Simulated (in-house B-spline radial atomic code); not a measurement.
Ionisation energies with and without relativity, with size and susceptibility from the Dirac run. Dirac energy differences include first-order Breit, QED and recoil terms. NIST's values go from ground level to ground level; the uncertainty of those that are theory runs from under 0.1 % in few-electron ions to several per cent in heavy many-electron ones. Computed with an all-electron radial atomic-structure program (B-spline basis): non-relativistic Hartree-Fock and Dirac-Hartree-Fock, averages of the configuration (point nuclei without relativity, finite nuclei with it).

For ions that NIST doesn't list, the configuration is carried over from the isoelectronic series.

```tsv
ion	configuration	configuration after	ionisation non-relativistic (eV)	ionisation Dirac Breit and QED (eV)	tabulated value (eV)	radius at density 0.001 (bohr)	diamagnetic susceptibility (10⁻⁶ cm³/mol)
Al3+	[He] 2s2 2p6	[He] 2s2 2p5	118.57	118.54	119.9924	1.948	-2.8725
Ar3+	[Ne] 3s2 3p3	[Ne] 3s2 3p2	56.53	56.53	59.58	2.979	-9.6308
Ca3+	[Ne] 3s2 3p5	[Ne] 3s2 3p4	67.04	67.05	67.2732	2.806	-9.94
Cr3+	[Ar] 3d3	[Ar] 3d2	47.02	46.77	49.16	2.747	-10.435
Fe3+	[Ar] 3d5	[Ar] 3d4	51.35	51.04	54.91	2.689	-10.344
Mo3+	[Kr] 4d3	[Kr] 4d2	38.71	38.22	40.33	3.279	-20.477
Xe3+	[Kr] 4d10 5s2 5p3	[Kr] 4d10 5s2 5p2	41.17	41.46	42.2	3.665	-29.072
Lu3+	[Xe] 4f14	[Xe] 4f13	48.18	41.91	45.249	3.037	-25.004
Hf3+	[Xe] 4f14 5d1	[Xe] 4f14	32.98	31.97	33.37	3.282	-26.502
Bh3+	[Rn] 5f14 6d4	[Rn] 5f14 6d3	37.08	34.98	37.3	3.653	-41.555
Mc3+	[Rn] 5f14 6d10 7s2	[Rn] 5f14 6d10 7s1	34.12	46.52	-	3.513	-45.063
```

Timing: 44 timed runs behind this needed 0.02 to 2.4 s of wall time each (median 0.4 s), on one thread (processor not recorded).
